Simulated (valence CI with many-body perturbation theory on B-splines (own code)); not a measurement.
## Which ion has this spectrum?

A relativistic CI+MBPT calculation for an atom or ion with 16 electrons gives these levels (× 10³ cm⁻¹):

```
J  Parity       E     g
2    even    0.00  1.30
0    even  273.82      
2     odd  3237.0  1.03
3     odd  3354.0  1.04
1     odd  3364.5  1.05
0     odd  3372.2      
2    even  6617.4  0.76
0    even  6981.5      
4     odd  7444.6  1.22
2     odd  7579.0  1.19
3     odd  7803.3  1.20
1     odd  7971.3  1.06
3    even   10912  1.05
2    even   11057  1.14
```

The energies are calculated, and their last digits are not significant.

Q: Which is it?
A. Mt93+
B. Rg95+
C. Cn96+
D. Hs92+

A: B. Rg95+, ground level (3s^2 3p1/2^2 3p3/2^2) J=2.

Timing: the calculation behind this took 6.8 min (wall time) on one thread of Intel Xeon at 2.3 GHz. The host was shared with other jobs, which can slow a run.
